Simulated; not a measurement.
Abstraction of Br: CH2Br2 + GeH(CH3)2 → CH2Br + GeH(CH3)2Br

Species: CH2Br2 (dibromomethane) `BrCBr`, singlet; GeH(CH3)2, doublet; CH2Br `[CH2]Br`, doublet; GeH(CH3)2Br, singlet. A radical takes Br: the energy is the difference in strength between the C–Br bond broken and the Ge–Br bond made.

Shapes, held fixed at every level: PBE0-D4/def2-TZVP. Programs: an electronic-structure code. Electronic energies: no zero-point or thermal term.

Question: Estimate ΔE of this reaction.

Answer: The highest level, CCSD(T)/def2-TZVPP, gives ΔE = -98.7 kJ/mol; the levels span -106.0 to -85.9. The column of differences is taken from that level and isn't an error. No measured value is set beside it here. Open shells run unrestricted unless RO is named. Relativity is left out for Br, Ge unless named. Correlated rows may include outer-core shells of Br, Ge, which these sets cover unevenly. Core time is wall time times threads, on shared x86 and Arm servers, and rough.

```tsv
level	kind	ΔE (kJ/mol)	less CCSD(T)/def2-TZVPP	core time (sum over the molecules)
PBE-D4/def2-TZVPP	GGA	-85.9	+12.8	27 s
r2SCAN-D4/def2-TZVPP	meta-GGA	-106.0	-7.3	54 s
wB97X-V/def2-TZVPP	range-separated hybrid	-102.4	-3.7	89 s
B2PLYP/def2-TZVPP	double hybrid	-97.5	+1.2	57 s
MP2/def2-TZVPP	perturbation theory	-91.0	+7.7	–
CCSD/def2-TZVPP	coupled cluster or CI	-103.1	-4.4	–
CCSD(T)/def2-TZVPP	coupled cluster or CI	-98.7	0.0	14 min
```

Timing: 23 timed runs behind this (inputs of 4 to 11 atoms) needed 1.2 s to 4.5 min of wall time each (median 6.5 s), on 2 to 4 threads of AMD EPYC 7R13 or Arm Neoverse V1 (where recorded), plus one NVIDIA H100 GPU for one of the runs. Some hosts and some GPUs were shared, and the program was a development build.
